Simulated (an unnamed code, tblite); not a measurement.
Removing and adding an electron: C22H28, a nanocrystal cut from cubic diamond. Charge 0, multiplicity 1. Geometry: PBE-D4/def2-SVP. The unnamed code, gas phase; energy differences of separate SCF runs; the oxidised species was run as a doublet alone; the reduced species was run as a doublet alone.

Cartesian coordinates in Å:
```
C 2.5786 -0.8621 0.0670
C 1.7286 0.1708 -2.0927
C 2.0971 0.2462 2.2666
C 0.9656 -1.9140 1.6736
C 0.1104 -0.8748 -0.4619
C -1.5182 -1.9465 1.1413
C -0.3736 0.2290 1.7300
C -2.3573 -0.9266 -0.9906
C 1.2375 1.2797 0.1251
C 0.4053 2.3023 -2.0323
C -1.2117 1.2477 -0.3997
C -0.7234 0.1388 -2.6180
C -2.8470 0.1815 1.2072
C 2.2689 -1.1069 1.5532
C 1.4372 -0.0790 -0.6033
C 0.5763 0.9503 -2.7477
C 0.9431 1.0242 1.6173
C -0.2064 -1.1508 1.0338
C -1.0615 -0.1116 -1.1387
C -2.6775 -1.1716 0.4933
C -1.5481 0.9916 1.0836
C 0.0906 2.0602 -0.5487
H 3.5294 -0.2946 -0.0412
H 2.7215 -1.8308 -0.4614
H 1.8762 -0.8042 -2.6082
H 2.6826 0.7344 -2.1931
H 3.0374 0.8357 2.2028
H 1.8889 0.0866 3.3468
H 1.0776 -2.9029 1.1759
H 0.7345 -2.1175 2.7427
H 0.2342 -1.8563 -0.9801
H -1.3915 -2.9351 0.6467
H -1.7403 -2.1499 2.2124
H -0.6021 0.0533 2.8067
H -2.2469 -1.8956 -1.5261
H -3.1942 -0.3824 -1.4817
H 2.1802 1.8677 0.0354
H 1.3318 2.9087 -2.1313
H -0.4142 2.8858 -2.5054
H -2.0493 1.8123 -0.8709
H -0.6228 -0.8366 -3.1437
H -1.5663 0.6791 -3.1033
H -3.0958 0.0215 2.2788
H -3.6931 0.7476 0.7606
H 3.1030 -1.6738 2.0195
H 0.8042 1.1202 -3.8219
H 0.8143 2.0039 2.1294
H -3.6150 -1.7617 0.5800
H -1.6649 1.9715 1.5982
H -0.0341 3.0350 -0.0262
```

The xTB rows come from tblite. Single mean-field runs in def2-TZVP are fitted with def2-universal-jkfit.

Estimate orbital energies and vertical ionisation energies and electron affinities at: GFN1-xTB; GFN2-xTB; PBE-D4/def2-TZVP; PBE0-D4/def2-TZVP.


| level | −HOMO (eV) | vertical IE (eV) | −LUMO (eV) | vertical EA (eV) | HOMO–LUMO gap (eV) | IE − EA (eV) | remarks |
| --- | --- | --- | --- | --- | --- | --- | --- |
| GFN1-xTB | 11.44 | 13.39 | 3.22 | 1.42 | 8.22 | 11.98 | – |
| GFN2-xTB | 10.30 | 12.21 | -0.29 | -2.25 | 10.60 | 14.46 | – |
| PBE-D4/def2-TZVP | 5.87 | – | 0.11 | -1.21 | 5.77 | – | HOMO above zero (-1 doublet) |
| PBE0-D4/def2-TZVP | 7.05 | 8.44 | -0.68 | -1.61 | 7.72 | 10.05 | HOMO above zero (-1 doublet) |

Run but left out: PBE-D4/def2-TZVP (charge +1 doublet: an occupied level 0.03 eV above an empty one).   A HOMO above zero means that the electron is unbound at that level or that self-interaction error raises the level; the energy of removing that electron tells which. Raw xTB energy differences between charge states are shifted by several eV; the methods need an empirical correction for them. Sets without diffuse functions give affinities that are too small. A negative affinity means that the extra electron isn't bound; its size then hangs on the basis.

Wall-clock times with 50 atoms in the input: PBE-D4/def2-TZVP single point in the unnamed code (2 runs), 6 to 9 s each on one NVIDIA H100 GPU, with 2 threads; PBE0-D4/def2-TZVP single point in the unnamed code (3 runs), 9.5 to 28 s each on one NVIDIA H100 GPU, with 2 threads. They ran on 2 threads of AMD EPYC 7R13, plus one NVIDIA H100 GPU. The hosts and some GPUs were shared, and the unnamed code was a development build.
